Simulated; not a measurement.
The numbers below are computed, except where a source is named.
Fractional charge and spin in the 6p shell of radium: the spin-up occupation runs from 2 to 3 and the spin-down occupation from 2 to 3; the fullest corner is Ra, [Hg] 7s2 6p(up 3, down 3). Level of theory: scalar-relativistic Kohn-Sham, PBEsol, spin-polarised, spherical densities, point nucleus (a radial shooting solver on a logarithmic mesh with Libxc functionals). Energy (eV) above the fullest corner. The planes named below are the two flat planes that join the four corners, with an edge along up + down = one added electron.

down \ up,2,2.25,2.5,2.75,3
2,50.847,42.426,34.594,27.341,20.658
2.25,42.426,34.640,27.432,20.791,14.706
2.5,34.594,27.432,20.836,14.792,9.289
2.75,27.341,20.791,14.792,9.331,4.393
3,20.658,14.706,9.289,4.393,0.000

Corners above the fullest one (they belong to Ra+ and the next ion): (up 3, down 2) 20.658 eV, (up 2, down 3) 20.658 eV, (up 2, down 2) 50.847 eV. With half an added electron in each spin the energy lies 0.177 eV from the planes, and with half an added electron in spin up alone -1.159 eV. The planes are only a guide here: the flat-plane condition holds for ground states with one frontier orbital, while this shell lies below other occupied shells, so the corners above the fullest one are inner-hole states and not the ground states of those ions.

Run times: 15 timed runs behind this took 0.37 to 3.8 s of wall time each (median 0.38 s), on one thread (processor not recorded).
